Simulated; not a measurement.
A nudged elastic band was laid between two geometries of ClFHInS (5 atoms, charge 0, multiplicity 1).

The calculation used an electronic-structure code, RKS B3LYP-D4/def2-SVP.

```json
{
 "movable images": "7",
 "climbing image": "yes",
 "spring": "5.0 eV/Å²",
 "optimiser": "quadratic models (default)",
 "start path": "through a guess of the saddle point",
 "force threshold": "0.05 eV/Å",
 "iteration limit": "49",
 "end points": "relaxed"
}
```

Initial state:

```xyz
5
Properties=species:S:1:pos:R:3
F -1.576 -0.465 1.870
In -0.298 -0.326 0.395
S 0.201 1.811 -0.561
Cl 0.646 -2.356 -0.307
H 1.076 1.262 -1.439
```

Final state:

```xyz
5
Properties=species:S:1:pos:R:3
F -1.348 -0.118 1.551
In -0.045 -0.545 0.151
S 0.841 1.241 -1.174
Cl 0.503 -2.810 -0.066
H 0.100 2.158 -0.503
```

**Question.** Which bonds break or form, and what moves?

**Answer.** No bond is made or broken. The dihedral Cl4–In2–S3–H5 goes from 0 to 180°.

**Question.** Give the energies along the band, and the barrier.

**Answer.** The forces met the threshold. The highest image is number 4 of 0 to 8, 0.150 eV above the first end and 0.152 eV above the last; the last end lies 0.003 eV below the first. A vibrational analysis at the climbing image gives one clearly imaginary mode, 213i cm⁻¹: a first-order saddle point.

| image | path coordinate (Å) | energy (eV) | dihedral Cl4–In2–S3–H5 (°) |
| --- | --- | --- | --- |
| 0 | 0.00 | 0.000 | 0 |
| 1 | 0.36 | 0.023 | 23 |
| 2 | 0.72 | 0.077 | 46 |
| 3 | 1.08 | 0.129 | 68 |
| 4 | 1.45 | 0.150 | 90 |
| 5 | 1.82 | 0.128 | 112 |
| 6 | 2.19 | 0.076 | 135 |
| 7 | 2.57 | 0.021 | 157 |
| 8 | 2.94 | -0.003 | 180 |

**Question.** What is the geometry of the highest image?

**Answer.** 
```xyz
5
Properties=species:S:1:pos:R:3
F -1.592 -0.237 1.630
In -0.087 -0.400 0.386
S 1.080 1.553 -0.420
Cl 0.404 -2.630 -0.152
H 0.245 1.640 -1.485
```

**Question.** What are the harmonic wavenumbers there?

**Answer.** 213i, 85, 105, 129, 327, 381, 609, 680, 2653 cm⁻¹.

The band took 13 iterations and roughly 5 core-minutes.

Time of the run: 4.9 min on 1 thread of Intel(R) Xeon(R) 6975P-C (Granite Rapids) (shared host), peak memory 0.2 GiB.
